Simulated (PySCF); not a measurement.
**From a computed spectrum to the compound**

A species of 17 atoms with charge -1 has these harmonic modes (BP86, small Gaussian bases with core potentials, PySCF 2.14.0):

```
cm⁻¹  km/mol  symmetry
 -18       –          
  68     0.6          
  68     0.6          
  70     0.0          
  92     0.7          
 100     0.7          
 100     0.7          
 111     0.0          
 149     0.0          
 203     0.0          
 203     8.5          
 203     8.5          
 235     9.8          
 240     0.7          
 240     0.7          
 259     0.0          
 263     1.0          
 265    74.3          
 265    74.4          
 279     0.0          
 282   134.7          
 787    62.9          
 787    62.9          
 788   109.8          
 800     0.0          
1013     0.1          
1013     0.1          
1013     0.2          
1014     0.0          
1310     0.7          
1310    39.6          
1310    39.6          
1310    33.5          
1362   145.4          
1362   145.9          
1362   266.0          
1369     0.1          
1604     0.0          
1626   532.0          
1626   531.5          
1632   198.3          
2826   301.2          
2826   301.0          
2827   503.2          
2834     0.0
```

**Question.** Which species is it, and in which structure?

**Answer.** [Lu(HCOO)4]− (singlet in the valence; each metal's 4f electrons, 14 of them, lie in its core potential, out of spins and levels):
```xyz
17

Lu    0.0000    0.0000    0.0000
O     1.8949    0.2277    1.4677
O     0.9654    2.0612    0.5899
C     1.8425    1.4826    1.3107
H     2.6084    2.1273    1.8339
O    -0.9656   -0.5898    2.0611
O    -1.8949   -1.4677    0.2277
C    -1.8422   -1.3110    1.4827
H    -2.6081   -1.8341    2.1274
O     0.9654   -2.0612   -0.5899
O     1.8949   -0.2277   -1.4677
C     1.8425   -1.4826   -1.3107
H     2.6084   -2.1273   -1.8339
O    -1.8949    1.4677   -0.2277
O    -0.9656    0.5898   -2.0611
C    -1.8422    1.3110   -1.4827
H    -2.6081    1.8341   -2.1274
```
 Negative wavenumbers this small are taken as noise. An lcecp potential fixes the number of 4f electrons, so in runs with it no electron can move into or out of that shell.
 Other answers can fit too; this one was computed.

Timing: the PySCF run behind this (17 atoms in its input) took 10 min of wall time on 4 threads of Arm Neoverse V2. The host was shared, so the time is rough.
